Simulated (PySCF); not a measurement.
Pr(CH3)3 at several levels of theory

Computed with PySCF 2.14.0 (density fitting, no spin-orbit coupling) at the geometry relaxed with PBE:

```xyz
13
Pr(CH3)3 (singlet in the valence; each metal's 4f electrons, 2 of them, lie in its core potential, out of spins and levels)
Pr    0.0000    0.0000   -0.9976
C     2.2298    0.0018    0.0271
H     3.0554    0.2546   -0.6804
H     2.2811    0.7494    0.8526
H     2.4807   -0.9884    0.4736
C    -1.1164    1.9302    0.0271
H    -1.7482    2.5188   -0.6804
H    -1.7895    1.6008    0.8526
H    -0.3843    2.6425    0.4736
C    -1.1134   -1.9319    0.0271
H    -1.3072   -2.7734   -0.6804
H    -0.4915   -2.3502    0.8526
H    -2.0963   -1.6541    0.4736
```

| level | basis | state | HOMO (eV) | gap (eV) | charge on Pr1 (e) | population of f-type functions on Pr1 (polarisation alone where 4f lies in the core) | dipole about the centre of mass (D) | largest force component (eV/Å) |
| --- | --- | --- | --- | --- | --- | --- | --- | --- |
| PBE | Pr lcecp-1-SVP with ECP48, C def2-SVP, H def2-SVP | singlet | -4.91 | 2.78 | 0.90 | 0.04 | 4.47 | 0.01 |
| CAM-B3LYP | the same | singlet | -7.40 | 6.44 | 1.08 | 0.04 | 5.34 | 0.27 |
| TPSSh | the same | singlet | -5.45 | 3.68 | 1.10 | 0.04 | 5.03 | 0.27 |
| BLYP | the same | singlet | -4.75 | 2.60 | 0.86 | 0.04 | 4.47 | 0.37 |

In the lcecp rows the 4f levels are missing from HOMO and gap, and the state counts the valence alone.

Charges are Mulliken's, which hang on the basis. The relaxation used the grid (50, 194), these runs (75, 302) or, all-electron (x2c bases, spin-free X2C Hamiltonian), (99, 590).

**Question.** What does r2SCAN with Pr lcecp-1-SVP with ECP48, C def2-SVP, H def2-SVP give here?

**Answer.** state singlet, HOMO (eV) -5.13, gap (eV) 3.39, charge on Pr1 (e) 1.08, population of f-type functions on Pr1 (polarisation alone where 4f lies in the core) 0.04, dipole about the centre of mass (D) 4.91, largest force component (eV/Å) 0.20. Time: 30 s on 2 threads of Intel(R) Xeon(R) Platinum 8259CL CPU @ 2.50GHz (Skylake/Cascade Lake), with other jobs on the host, from an already converged density.

In the first row's basis the gap widens with exact exchange: 2.6 to 3.4 eV for BLYP, PBE, r2SCAN (none); 3.7 eV for TPSSh (a fixed share); 6.4 eV for CAM-B3LYP (rising or full at long range).

An lcecp potential fixes the number of 4f electrons, so in runs with it no electron can move into or out of that shell.
